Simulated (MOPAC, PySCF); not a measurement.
[Zn(OCH3)(OH)], neutral singlet in the gas phase. 

Cartesian coordinates (Å):
```xyz
8

Zn    -0.6626    -0.1297     0.1847
O      0.2215     1.2431     0.8958
C     -0.3953     2.2036     1.7225
H     -1.1986     2.7926     1.2110
H      0.3763     2.9388     2.0505
H     -0.8463     1.7776     2.6545
O     -1.3453    -1.6300    -0.4848
H     -1.7360    -1.4736    -1.3662
```
Charge 0, spin multiplicity 1.

All levels are single points at this geometry (BP86-D3(BJ)/def2-SVP); Pople sets use spherical d functions. Orbital energies aren't observables, and empty levels follow the basis.

PM3 in MOPAC gives dipole (D) = 1.87.

Estimate the dipole (D) from each of these levels: B3LYP-D3(BJ)/def2-TZVP in PySCF; PBE-D3(BJ)/def2-TZVP in PySCF; TPSSh-D3(BJ)/def2-TZVP in PySCF; M06-2X/6-31G* (LANL2DZ on Zn) in PySCF; SVWN5/6-31G* (LANL2DZ on Zn) in PySCF; HF/6-31G* (LANL2DZ on Zn) in PySCF; HF/STO-3G in PySCF; AM1 in MOPAC.


```
level                                   dipole (D)
--------------------------------------  ----------
B3LYP-D3(BJ)/def2-TZVP in PySCF               1.84
PBE-D3(BJ)/def2-TZVP in PySCF                 1.71
TPSSh-D3(BJ)/def2-TZVP in PySCF               1.78
M06-2X/6-31G* (LANL2DZ on Zn) in PySCF        2.02
SVWN5/6-31G* (LANL2DZ on Zn) in PySCF         1.85
HF/6-31G* (LANL2DZ on Zn) in PySCF            2.26
HF/STO-3G in PySCF                            0.99
AM1 in MOPAC                                  2.05
```
